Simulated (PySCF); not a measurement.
Compound: W(CS)(CO)5, C6O5SW (singlet state).
Bonds: W1–C2, W1–C4, W1–C6, W1–C8, W1–C10, W1–C12, C2–S3, C4–O5, C6–O7, C8–O9, C10–O11, C12–O13.

Computed, not measured: PySCF, PBE0-D3(BJ)/def2-SVP geometry optimisation, gas phase, def2 core potentials past Kr.

(1) What internal coordinates does the optimisation give?

Answers

(1) 
| bond | length (Å) |
| --- | --- |
| W1–C2 | 2.023 |
| W1–C4 | 2.105 |
| W1–C6 and 3 like bonds | 2.075 |
| C2–S3 | 1.549 |
| C4–O5 | 1.141 |
| C6–O7 and 3 like bonds | 1.141 |

Bonds in one row agree within 0.01 Å and their mean is given. A selection of angles:
| angle | degrees |
| --- | --- |
| C2–W1–C4 | 179.8 |
| C2–W1–C6 | 89.4 |
| C4–W1–C6 | 90.8 |
| C6–W1–C8 | 178.6 |
| C6–W1–C10 | 90.0 |
| C10–W1–C12 | 178.5 |
| W1–C2–S3 | 179.8 |
| W1–C4–O5 | 179.9 |
| W1–C6–O7 | 178.9 |

The 6 C–W bonds span 2.023 Å (W1–C2) to 2.105 Å (W1–C4), a spread of 0.082 Å. W1 (tungsten bonded to 6 C) is octahedral (the three widest angles are 179.8°, 178.6° and 178.5°, the others run from 89.2° to 90.8°). All 5 C–O bonds measure 1.141 Å.

Point group: C4v (every atom within 0.08 Å of its image). PBE0-D3(BJ)/def2-SVP frequencies: not computed here.

On one thread, AMD EPYC (x86_64), no GPU (shared host), this took 11 min and 1.1 GiB of memory at its peak. These figures are those of the optimisation.
